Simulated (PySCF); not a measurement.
Job file and geometry (Å, from GFN2-xTB) of an NMR shielding run on SMILES CCCOBBr, C3H8BBrO, GIAO PBE0/pcSseg-1 NMR shielding, non-relativistic, gas phase (PySCF 2.14.0, density-fitted response routines); density fitting, a coarse starting grid and PySCF grid level 2 are the driver's defaults:

```
$ OMP_NUM_THREADS=1 python probes_run.py task.json out

{"job": {"kind": "nmr", "xc": "PBE0", "basis": "pcSseg-1"}, "charge": 0, "multiplicity": 1}
C     -2.143746     0.309484     0.374228
C     -0.919415    -0.595316     0.403262
C      0.363990     0.214229     0.256497
O      1.475309    -0.664156     0.173295
B      2.743672    -0.347875     0.236148
Br     3.333500     1.440116     0.478076
H     -2.196006     0.852415    -0.566784
H     -3.049894    -0.280815     0.480096
H     -2.106662     1.032804     1.185552
H     -0.885203    -1.151808     1.341949
H     -0.969295    -1.319791    -0.411776
H      0.327177     0.819332    -0.657862
H      0.490767     0.894882     1.107776
H      3.535128    -1.203974     0.137428
```

Task: Write the output of this run.

Result: 
```
coarse grid: 53008 points
cycle   1  E = -2792.5079325943  dE = -5.927e-01  |g| = 8.915e-01  |ddm| = 3.190e+00
cycle   2  E = -2792.4148305569  dE =  9.310e-02  |g| = 9.880e-01  |ddm| = 9.856e-01
cycle   3  E = -2792.5673290911  dE = -1.525e-01  |g| = 2.920e-01  |ddm| = 8.010e-01
cycle   4  E = -2792.5818372876  dE = -1.451e-02  |g| = 5.353e-02  |ddm| = 1.961e-01
cycle   5  E = -2792.5823802610  dE = -5.430e-04  |g| = 1.439e-02  |ddm| = 4.705e-02
cycle   6  E = -2792.5824288179  dE = -4.856e-05  |g| = 2.250e-03  |ddm| = 1.134e-02
cycle   7  E = -2792.5824293479  dE = -5.301e-07  |g| = 6.559e-04  |ddm| = 2.217e-03
final grid: 112096 points
cycle   8  E = -2792.5824594366  dE = -1.579e-08  |g| = 7.834e-04  |ddm| = 1.839e-03
cycle   9  E = -2792.5824594019  dE =  3.464e-08  |g| = 9.111e-04  |ddm| = 1.468e-03
cycle  10  E = -2792.5824595307  dE = -1.288e-07  |g| = 4.240e-05  |ddm| = 7.528e-04
cycle  11  E = -2792.5824595311  dE = -4.056e-10  |g| = 7.972e-06  |ddm| = 4.274e-05
converged SCF energy = -2792.5824595311

GIAO shielding tensors (ppm)
atom      isotropic    diamagn.    paramagn.     s11        s22        s33       span
  0 C      175.820     246.858     -71.038    168.238    170.976    188.248     20.010
  1 C      158.906     246.064     -87.157    143.417    162.549    170.753     27.336
  2 C      113.312     247.457    -134.145     80.382    103.861    155.691     75.309
  3 O      119.358     394.104    -274.746    -61.410    128.560    290.924    352.334
  4 B       62.565     192.717    -130.153     40.230     56.105     91.359     51.130
  5 Br    2343.494    3125.677    -782.183   1756.441   2615.685   2658.358    901.917
  6 H       30.861      29.744       1.117     26.609     29.012     36.962     10.353
  7 H       30.381      27.725       2.656     25.767     27.584     37.792     12.025
  8 H       30.864      29.305       1.560     26.430     29.212     36.951     10.521
  9 H       29.816      30.265      -0.449     25.458     29.160     34.831      9.373
 10 H       29.709      30.694      -0.986     25.099     29.151     34.875      9.776
 11 H       27.731      31.886      -4.155     22.915     28.988     31.289      8.373
 12 H       27.292      31.674      -4.382     21.785     27.952     32.138     10.353
 13 H       26.167      28.317      -2.151     22.061     24.997     31.443      9.382
```

Relativistic effects, spin–orbit coupling among them, are left out; they matter for Br and for the light atoms bonded to it.

Size and cost of the density-fitted run: 166 basis functions, 75 s wall time on 1 thread of an Intel Xeon, shared host; peak memory 0.82 GiB.
